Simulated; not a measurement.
Reactions of B2ClH3Se (`ClBB[SeH]`).

Gas-phase electronic energies from the program, PBE0-D4/def2-TZVP geometries. CBS: MP2 limit from def2 TZ/QZ plus the TZ coupled-cluster correction, frozen cores. Functionals use def2-TZVPP. B3LYP here is the variant with VWN-RPA as its local correlation; programs differ in this. def2 core potentials past Kr. For Br, Se, Sn outer-core shells are correlated without core-valence functions, which leaves a few kJ/mol of doubt a bond. Scalar relativity is left out up to krypton. Each species was taken in one conformer, which may not be the lowest. Close contacts that the SMILES don't draw, and that count in the energies: B···O 1.69 Å in `OCBBCl`.

| reaction | MP2/CBS(def2) (eV) | PBE0-D4 (eV) | CCSD/CBS(def2) (eV) | B3LYP-D4 (eV) |
| --- | --- | --- | --- | --- |
| `ClBB[SeH]` + `[SiH3]Br` → `[SeH][SiH2]Br` + `BBCl` | 0.31 | 0.33 | 0.31 | 0.32 |
| `ClBB[SeH]` + `N[SiH2]CF` → `N[SiH2]CBCl` + `FB[SeH]` | -3.02 | -2.80 | -2.85 | -2.78 |
| `ClBB[SeH]` + `OCC(F)(F)F` → `FC(F)(F)COBCl` + `B[SeH]` | -1.53 | -1.42 | -1.50 | -1.52 |
| `ClBB[SeH]` + `[OH][AlH][CH2]F` → `[OH][AlH][BH][SeH]` + `FCBCl` | -0.19 | -0.23 | -0.19 | -0.16 |
| `ClBB[SeH]` + `CC[Si](F)(F)F` → `F[Si](F)(F)BCl` + `CCB[SeH]` | 0.29 | 0.29 | 0.29 | 0.28 |
| `ClBB[SeH]` + `CCCF` → `FCBCl` + `CCB[SeH]` | -0.37 | -0.33 | -0.32 | -0.34 |
| `ClBB[SeH]` + HBr → `ClBBr` + `B[SeH]` | -1.03 | -0.88 | -0.93 | -0.89 |
| `ClBB[SeH]` + `C[O][SnH2][F]` → `FBBCl` + `C[O][SnH2][SeH]` | -0.57 | -0.57 | -0.59 | -0.59 |
| `ClBB[SeH]` + `CB(C)CO` → `CB(C)[SeH]` + `OCBBCl` | 0.03 | 0.09 | 0.15 | 0.17 |
| `ClBB[SeH]` + `O[CH2][SnH2][OH]` → `OCBBCl` + `[OH][SnH2][SeH]` | -0.25 | -0.28 | -0.17 | -0.19 |

Question: Give the CCSD(T)/CBS values in the same order. (Estimate.)

Answer: The calculation gave: 0.34, -2.86, -1.49, -0.21, 0.29, -0.32, -0.94, -0.56, 0.10, -0.20 eV.

Largest T1 diagnostic: 0.014, for `[OH][AlH][BH][SeH]`.

Wall times of runs on species here (2 to 14 atoms): PBE0-D4/def2-TZVPP single point (27 runs), 0.5 to 8 s each on 2 to 4 threads, plus one NVIDIA H100 GPU for one of the runs; PBE0-D4/def2-TZVP vibrational analysis (21 runs), 3.5 s to 7.6 min each on 2 to 4 threads. They ran on various AMD EPYC, Arm Neoverse and Intel Xeon processors (where recorded). Some hosts and some GPUs were shared with other jobs. The program was a development build.
